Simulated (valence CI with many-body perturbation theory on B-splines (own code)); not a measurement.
# Ds²⁹⁺: calculated level list

Computed by valence CI with perturbative core correlation (CI+MBPT): three valence electrons over a frozen Dirac-Fock core [Xe] 4f14 5d10, a basis of 7 s, 7 p, 7 d, 7 f, 4 g, 2 h functions for each j, with the one-electron correlation potential Σ1 (screened to all orders), the two-electron term Σ2, the three-electron term Σ3, Breit, model QED; selected single and double excitations, second order for the rest, scaled by the run's own slope (own B-spline code, finite nucleus).

No measured spectrum was set against this ion. As an estimate, large intervals hold to a few tenths of a per cent, small ones and those within an open d or f shell to about a per cent. Excitations out of the core, of the other parity, are not computed and may begin above about 154 eV (a cautious bound); beyond it only levels of the ground parity were kept, without lifetimes. The start configuration was taken from a lighter ion of the sequence.

Levels 46 to 90 of 178, with energies above the lowest level, (5f5/2^3) J=9/2. "Leading %" is the weight of the configuration and term that name the level; weights of strongly mixed levels are sums over their largest components and can fall short. In the jj column 3d3/2^4 stands for four electrons in 3d with j = 3/2.

| No. | Configuration | Term | J | E (cm⁻¹) | Leading % | Leading jj | g |
| --- | --- | --- | --- | --- | --- | --- | --- |
| 46 | 5f2.6s | 2I | 11/2 | 172460 | 67 | 5f5/2 5f7/2 6s (96 %) | 0.976 |
| 47 | 5f3 | 2F° | 7/2 | 179520 | 37 | 5f5/2 5f7/2^2 (68 %) | 1.098 |
| 48 | 5f.6s2 | 2F° | 5/2 | 179820 | 59 | 5f5/2 6s^2 (59 %) | 0.933 |
| 49 | 5f2.6s | 2P | 3/2 | 180060 | 39 | 5f5/2 5f7/2 6s (93 %) | 1.276 |
| 50 | 5f3 | 2G° | 9/2 | 183710 | 77 | 5f5/2 5f7/2^2 (77 %) | 1.097 |
| 51 | 5f2.6s | 2P | 1/2 | 189530 | 77 | 5f5/2 5f7/2 6s (96 %) | 1.108 |
| 52 | 5f3 | 2F° | 7/2 | 191820 | 58 | 5f5/2 5f7/2^2 (86 %) | 1.080 |
| 53 | 5f3 | 2K° | 15/2 | 191960 | 53 | 5f7/2^3 (90 %) | 1.087 |
| 54 | 5f3 | 2G° | 9/2 | 203780 | 53 | 5f7/2^3 (82 %) | 1.101 |
| 55 | 5f2.6s | 4F | 9/2 | 207440 | 51 | 5f7/2^2 6s (99 %) | 1.214 |
| 56 | 5f2.6s | 2I | 13/2 | 207600 | 53 | 5f7/2^2 6s (83 %) | 1.147 |
| 57 | 5f3 | 2H° | 11/2 | 211830 | 53 | 5f7/2^3 (94 %) | 1.116 |
| 58 | 5f3 | 2D° | 3/2 | 212220 | 45 | 5f7/2^3 (98 %) | 1.097 |
| 59 | 5f2.6s | 2H | 11/2 | 218250 | 56 | 5f7/2^2 6s (94 %) | 1.039 |
| 60 | 5f2.6s | 2F | 7/2 | 218350 | 58 | 5f7/2^2 6s (98 %) | 1.061 |
| 61 | 5f3 | 2D° | 5/2 | 218510 | 49 | 5f7/2^3 (51 %) | 1.069 |
| 62 | 5f2.6s | 2D | 5/2 | 231960 | 51 | 5f7/2^2 6s (99 %) | 1.332 |
| 63 | 5f.6s2 | 2F° | 7/2 | 233090 | 74 | 5f7/2 6s^2 (74 %) | 1.121 |
| 64 | 5f2.6s | 2P | 3/2 | 241220 | 53 | 5f7/2^2 6s (94 %) | 1.107 |
| 65 | 5f3 | 2F° | 5/2 | 254230 | 82 | 5f5/2 5f7/2^2 (51 %) | 0.917 |
| 66 | 5f3 | 2F° | 7/2 | 270590 | 55 | 5f7/2^3 (65 %) | 1.124 |
| 67 | 5f2.6s | 2S | 1/2 | 283040 | 76 | 5f7/2^2 6s (95 %) | 1.945 |
| 68 | 5f2.6p | 4I° | 9/2 | 454880 | 56 | 5f5/2^2 6p1/2 (100 %) | 0.823 |
| 69 | 5f2.6p | 2G° | 7/2 | 473370 | 41 | 5f5/2^2 6p1/2 (99 %) | 0.854 |
| 70 | 5f2.6p | 4G° | 5/2 | 474410 | 50 | 5f5/2^2 6p1/2 (98 %) | 0.758 |
| 71 | 5f2.6p | 2D° | 3/2 | 484890 | 44 | 5f5/2^2 6p1/2 (96 %) | 0.798 |
| 72 | 5f2.6p | 4D° | 1/2 | 519820 | 41 | 5f5/2^2 6p1/2 (95 %) | 0.681 |
| 73 | 5f2.6p | 4I° | 11/2 | 522920 | 51 | 5f5/2 5f7/2 6p1/2 (100 %) | 0.998 |
| 74 | 5f.6s.6p | 4G | 5/2 | 523030 | 63 | 5f5/2 6s 6p1/2 (100 %) | 0.726 |
| 75 | 5f2.6p | 4H° | 9/2 | 523490 | 28 | 5f5/2 5f7/2 6p1/2 (100 %) | 1.036 |
| 76 | 5f2.6p | 4G° | 7/2 | 527490 | 36 | 5f5/2 5f7/2 6p1/2 (99 %) | 1.036 |
| 77 | 5f2.6p | 4F° | 5/2 | 531650 | 36 | 5f5/2 5f7/2 6p1/2 (99 %) | 1.113 |
| 78 | 5f2.6p | 2H° | 9/2 | 537740 | 31 | 5f5/2 5f7/2 6p1/2 (99 %) | 1.044 |
| 79 | 5f2.6p | 2F° | 7/2 | 542540 | 36 | 5f5/2 5f7/2 6p1/2 (99 %) | 1.096 |
| 80 | 5f.6s.6p | 4G | 7/2 | 547490 | 40 | 5f5/2 6s 6p1/2 (98 %) | 1.005 |
| 81 | 5f2.6p | 2D° | 3/2 | 550280 | 27 | 5f5/2 5f7/2 6p1/2 (96 %) | 1.204 |
| 82 | 5f2.6p | 2K° | 13/2 | 551720 | 42 | 5f5/2 5f7/2 6p1/2 (92 %) | 1.033 |
| 83 | 5f.6s.6p | 4F | 3/2 | 553760 | 50 | 5f5/2 6s 6p1/2 (99 %) | 0.643 |
| 84 | 5f.6s.6p | 2D | 5/2 | 555050 | 28 | 5f5/2 6s 6p1/2 (98 %) | 1.047 |
| 85 | 5f2.6p | 2H° | 11/2 | 557670 | 43 | 5f5/2 5f7/2 6p1/2 (87 %) | 1.106 |
| 86 | 5f2.6p | 4P° | 1/2 | 558020 | 47 | 5f5/2 5f7/2 6p1/2 (100 %) | 1.742 |
| 87 | 5f2.6p | 2D° | 5/2 | 559730 | 28 | 5f5/2 5f7/2 6p1/2 (96 %) | 1.095 |
| 88 | 5f2.6p | 4D° | 3/2 | 573540 | 39 | 5f5/2 5f7/2 6p1/2 (99 %) | 1.304 |
| 89 | 5f.6s.6p | 4D | 7/2 | 590450 | 38 | 5f7/2 6s 6p1/2 (99 %) | 1.228 |
| 90 | 5f2.6p | 2H° | 11/2 | 596800 | 37 | 5f7/2^2 6p1/2 (87 %) | 1.113 |

The calculation behind this took 95 s on one thread of Intel Xeon at 2.3 GHz. The host was shared, so the time is rough.
